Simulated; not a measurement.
A made-up structure of C2H6B2, singlet:

B1  (0.642, 0.849, 0.863)
C2  (0.009, 0.011, 0.010)
B3  (0.509, -1.452, -0.062)
C4  (-1.164, 0.586, -0.820)
H5  (-1.708, -0.018, -1.501)
H6  (-1.434, 1.605, -0.707)
H7  (1.435, -1.794, 0.621)
H8  (-0.007, -2.253, -0.784)
H9  (1.522, 0.499, 1.516)
H10  (0.331, 1.950, 0.977)
(Å)

It is relaxed with PBE-D4/def2-SVP and then PBE0-D4/def2-TZVP. Atoms count as bonded within 1.22 times the sum of their covalent radii (H–H: 0.88 Å). The end point is not checked to be a true minimum.

(1) Does its bonding change? (A judgement: the text doesn't fix the answer.)

## Answers

(1) The calculation gives: No: no bond forms or breaks.

Where it ends: The first stage lowers the energy by 1.63 eV in 5 steps. It ends as C₂H₆B₂ ([BH2][C]([BH2])[CH2]):
B1  (0.682, 1.014, 0.955)
C2  (0.000, 0.004, 0.001)
B3  (0.413, -1.479, -0.156)
C4  (-1.033, 0.450, -0.750)
H5  (-1.565, -0.201, -1.442)
H6  (-1.381, 1.481, -0.696)
H7  (1.320, -1.943, 0.472)
H8  (-0.186, -2.182, -0.922)
H9  (1.599, 0.691, 1.653)
H10  (0.287, 2.147, 0.999)
(Å)

Labels in which every atom is bracketed show which atoms are joined, not bond orders.

For scale, one of the runs: PBE0-D4/def2-TZVP relaxation, 160 basis functions, launched by `dft run in.yaml --threads 2 --pin off --events-out ev --progress --plain --max-ram 4352MiB`. The run took about 15 s on 2 CPU threads of an Arm Neoverse V1 (shared host).
